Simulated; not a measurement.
Values are calculated unless marked as measured or tabulated.
Species: Nd III. Configuration: [Xe] 4f4.

Level of theory: Dirac Kohn-Sham, LDA (Slater exchange, Perdew-Wang correlation), spin-unpolarised, spherical densities, finite nucleus; open shells fill j = l - 1/2 first; Fermi nuclear charge, rms radius 4.9123 fm (a radial shooting solver on a logarithmic mesh with Libxc functionals).

Energy parts (hartree):
| part | energy |
|---|---|
| total | -9621.8661 |
| kinetic | 10372.8132 |
| electron-nucleus | -23488.3140 |
| Hartree | 3709.4950 |
| exchange-correlation | -215.8603 |

Orbitals (lengths in bohr, moments of r in powers of bohr):
orbital,occ.,eigenvalue (hartree),<1/r>,small-component weight
1s1/2,2,-1592.234,65.99,4.95e-02
2s1/2,2,-257.8553,15.62,1.08e-02
2p1/2,2,-244.0947,15.61,1.09e-02
2p3/2,4,-225.0063,14.03,1.02e-02
3s1/2,2,-56.28324,5.656,3.35e-03
3p1/2,2,-50.38977,5.574,3.29e-03
3p3/2,4,-46.58116,5.177,3.10e-03
3d3/2,4,-36.27248,5.050,2.98e-03
3d5/2,6,-35.44823,4.950,2.92e-03
4s1/2,2,-11.54970,2.354,1.05e-03
4p1/2,2,-9.32577,2.250,9.77e-04
4p3/2,4,-8.49502,2.115,9.10e-04
4d3/2,4,-4.83274,1.894,7.56e-04
4d5/2,6,-4.68612,1.861,7.38e-04
4f5/2,4,-0.54946,1.264,3.75e-04
4f7/2,0,-0.53442,1.248,3.68e-04
5s1/2,2,-1.96683,0.9054,2.23e-04
5p1/2,2,-1.36954,0.7957,1.76e-04
5p3/2,4,-1.25543,0.7488,1.59e-04

The highest occupied level is 4f5/2 at -14.951 eV. The electron density at the nucleus is 4.517e+05 e/bohr^3. For comparison, the ionisation energy in NIST's Atomic Spectra Database is 22.09 eV (semi-empirical). In exact Kohn-Sham theory the highest level is minus the ionisation energy, but local and semilocal functionals leave it too shallow, through self-interaction and a potential that decays too fast; potentials with the right tail come closer. Summed over all electrons, <r^2> = 42.03 bohr^2, which gives a Langevin (diamagnetic) susceptibility term of -33.3 x 10^-6 cm^3/mol. The density falls to 0.001 e/bohr^3 at r = 3.60 bohr.

Beside tabulated values, note that spin-unpolarised runs miss the spin-polarisation part of the exchange energy of open shells.

Cost: the calculation behind this took 0.19 s (wall time) on one thread (processor not recorded).
